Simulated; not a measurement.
Results of a calculation; reference values are marked as such.
Species: Al3+. Configuration: [Ne] (the NIST ground configuration). Level of theory: scalar-relativistic Kohn-Sham, revPBE, spin-polarised, spherical densities, finite nucleus; Fermi nuclear charge, rms radius 3.061 fm (a radial shooting solver on a logarithmic mesh with Libxc functionals).

Radial electron density D(r) = 4 pi r^2 rho(r):

```
   r/bohr * D(r) (the largest magnitude, 14.6, reaches the edge; | marks zero)
 0.006377 | *
 0.007075 |  *
 0.007788 |  *
 0.008642 |   *
 0.009589 |    *
  0.01056 |     *
  0.01171 |      *
  0.01289 |       *
  0.01431 |         *
  0.01587 |          *
  0.01747 |            *
  0.01939 |              *
  0.02151 |                 *
  0.02368 |                   *
  0.02628 |                      *
  0.02892 |                          *
  0.03209 |                             *
  0.03561 |                                 *
   0.0392 |                                    *
  0.04349 |                                        *
  0.04788 |                                           *
  0.05312 |                                               *
  0.05895 |                                                  *
  0.06489 |                                                    *
    0.072 |                                                     *
  0.07989 |                                                      *
  0.08794 |                                                      *
  0.09758 |                                                    *
   0.1074 |                                                  *
   0.1192 |                                               *
   0.1322 |                                           *
   0.1456 |                                        *
   0.1615 |                                    *
   0.1792 |                                 *
   0.1973 |                                *
   0.2189 |                               *
    0.241 |                                *
   0.2674 |                                  *
   0.2967 |                                     *
   0.3266 |                                        *
   0.3624 |                                           *
   0.3989 |                                              *
   0.4426 |                                               *
   0.4911 |                                              *
   0.5406 |                                            *
   0.5998 |                                        *
   0.6656 |                                  *
   0.7326 |                             *
   0.8129 |                      *
   0.8948 |                 *
   0.9929 |            *
    1.102 |       *
    1.213 |    *
    1.346 |  *
    1.493 | *
    1.644 |*
    1.824 *
    2.007 *
    2.228 *
```

D(r) has 2 maxima, at r = 0.0805, 0.450 bohr, and minima at 0.215 bohr, inside which lie 2.20 electrons.

Run time: the run behind this took 0.06 s (wall time) on one thread (processor not recorded).
